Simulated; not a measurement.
Es, configuration [Rn] 5f11 7s2 (the NIST ground configuration).

All-electron calculation, scalar-relativistic Kohn-Sham, LDA (Slater exchange, Perdew-Wang correlation), spin-polarised, spherical densities, finite nucleus; open shells are filled with parallel spins first (spin-orbit coupling, left out, can overturn this in heavy ions); Fermi nuclear charge, rms radius 5.85 fm (estimated from 0.836 A^(1/3) + 0.57 fm); hard spherical wall at 12 bohr. Program: a radial shooting solver on a logarithmic mesh with Libxc functionals.

Energy parts (hartree):
| part | energy |
|---|---|
| total | -33778.3350 |
| kinetic | 41032.0132 |
| electron-nucleus | -86737.2084 |
| Hartree | 12450.9042 |
| exchange-correlation | -524.0440 |

Orbitals (lengths in bohr, moments of r in powers of bohr; <r^-3> diverges for s and p1/2):
orbital  occ.  eigenvalue (hartree)   <r^-3>
1s down     1             -5104.006        -
1s up       1             -5104.006        -
2s up       1             -982.3034        -
2s down     1             -982.3025        -
2p up       3             -793.7257    65280
2p down     3             -793.7248    65280
3s up       1             -253.6977        -
3s down     1             -253.6833        -
3p up       3             -202.2224    16300
3p down     3             -202.2073    16300
3d up       5             -162.3929     1685
3d down     5             -162.3805     1685
4s up       1             -67.25190        -
4s down     1             -67.24125        -
4p up       3             -50.48261     4456
4p down     3             -50.47270     4456
4d up       5             -35.32641    425.9
4d down     5             -35.31549    425.9
4f up       7             -19.88978    98.00
4f down     7             -19.87465    98.00
5s up       1             -15.40208        -
5s down     1             -15.35730        -
5p up       3             -10.02510     1147
5p down     3              -9.97012     1150
5d up       5              -4.86123    91.60
5d down     5              -4.79895    91.89
6s up       1              -2.16314        -
6s down     1              -2.10933        -
6p up       3              -0.92727    169.0
6p down     3              -0.88948    164.6
5f up       7              -0.19919    10.54
7s up       1              -0.15635        -
7s down     1              -0.15152        -
5f down     4              -0.14153    10.34
6d up       0              -0.03262    3.047
7p up       0              -0.02994    8.823
7p down     0              -0.02856    8.645
6d down     0              -0.02469    2.628
6f down     0               0.11448  0.05795
6f up       0               0.11451  0.04363

The highest occupied level is 5f down at -3.851 eV. The density falls to 0.001 e/bohr^3 at r = 5.02 bohr. The spin density at the nucleus is -0.22 e/bohr^3 (1s 0.02, 2s -2.62, 3s -11.09, 4s 7.88, 5s -39.14, 6s 34.87, 7s 9.86).

Timing: the run behind this took 0.46 s (wall time) on one thread (processor not recorded).
